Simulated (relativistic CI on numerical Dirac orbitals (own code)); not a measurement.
Radial parameters of Lv CIII

Computed by Dirac-Coulomb-Breit CI, separate exchange-only KLI orbitals for each configuration, model QED, unscaled Slater integrals (own radial code, finite nucleus).

Slater integrals F^k, G^k are unscaled and averaged over j, outside the closed core [Ne]; ζ comes from projecting the Hamiltonian with its Breit term on Σ l·s of the shell.

- 3s2 3p2: F^2(3p,3p) = 916080, ζ(3p) = 1.9928e+07 cm⁻¹; <r>(3p) = 0.1007, <r^2>(3p) = 0.01199 (bohr units).
- 3s2 3p 3d: ζ(3p) = 1.9933e+07, F^2(3p,3d) = 948160, G^1(3p,3d) = 1.0018e+06, G^3(3p,3d) = 665500, ζ(3d) = 2.0569e+06 cm⁻¹; <r>(3p) = 0.1007, <r^2>(3p) = 0.012, <r>(3d) = 0.09395, <r^2>(3d) = 0.0102 (bohr units).
- 3s 3p3: F^2(3p,3p) = 916040, G^1(3s,3p) = 1.2016e+06, ζ(3p) = 1.9935e+07 cm⁻¹; <r>(3s) = 0.09484, <r^2>(3s) = 0.01046, <r>(3p) = 0.1007, <r^2>(3p) = 0.01199 (bohr units).

Averages of the first 10 configurations, taken without configuration mixing, which lowers the lowest level and can move excited configurations by several eV; other configurations of the list can lie among them:

| Configuration | Parity | States | Average energy above the lowest level (eV) |
| --- | --- | --- | --- |
| 3s2 3p2 | even | 15 | 4924.8 |
| 3s2 3p 3d | odd | 60 | 6950.2 |
| 3s 3p3 | odd | 40 | 7733.9 |
| 3s2 3d2 | even | 45 | 8991.4 |
| 3p4 | even | 15 | 10586.7 |
| 3s 3p2 3d | even | 300 | 9740.9 |
| 3p2 3d2 | even | 675 | 14579.7 |
| 3s 3p 3d2 | odd | 540 | 11763.8 |
| 3p3 3d | odd | 200 | 12575.3 |
| 3s2 3d 4s | even | 20 | 14499.8 |

Cost: the run behind this took 0.52 s of wall time on one thread (processor not recorded).
